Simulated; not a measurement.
Results of a calculation; reference values are marked as such.
Effect of the nuclear size on the seaborgium ion Sg2+, [Rn] 5f14 6d3 7s1. Code: a radial shooting solver on a logarithmic mesh with Libxc functionals. Model: Dirac Kohn-Sham, LDA (Slater exchange, Perdew-Wang correlation), spin-unpolarised, spherical densities, finite nucleus; open shells fill j = l - 1/2 first; Fermi nuclear charge, rms radius 5.97 fm. The rms radius is varied about that value; shifts are against it.

rms radius (fm)  total energy shift (eV)  density at nucleus (e/bohr^3)  1s1/2 shift (meV)  2s1/2 shift (meV)  6s1/2 shift (meV)  6p1/2 shift (meV)  7s1/2 shift (meV)  6d3/2 shift (meV)  7p1/2 (empty) shift (meV)
5.0776                              -406                      2.325e+07            -149000             -29500               -123              -10.4              -15.8               4.30                     -0.103
5.4117                              -255                      2.209e+07             -93600             -18500              -77.0              -6.56              -9.92               2.70                     -0.067
5.9666                                 0                      2.043e+07              0.000              0.000              0.000              0.000              0.000              0.000                      0.000
6.1754                              97.3                      1.987e+07              35700               7060               29.4               2.51               3.78              -1.03                      0.027
6.963                                470                      1.804e+07             173000              34100                142               12.2               18.2              -4.98                      0.138

Slopes of the eigenvalues against <r^2> in GHz/fm^2, as finite differences over the two radii next to the reference (eigenvalue slopes, not the field-shift constants of lines): 1s1/2 3530000, 2s1/2 699000, 6s1/2 2910, 6p1/2 248, 7s1/2 374, 6d3/2 -102, 7p1/2 (empty) 2.56.

Time and hardware: 5 timed runs behind this needed 0.16 to 0.17 s of wall time each (median 0.17 s), on one thread (processor not recorded).
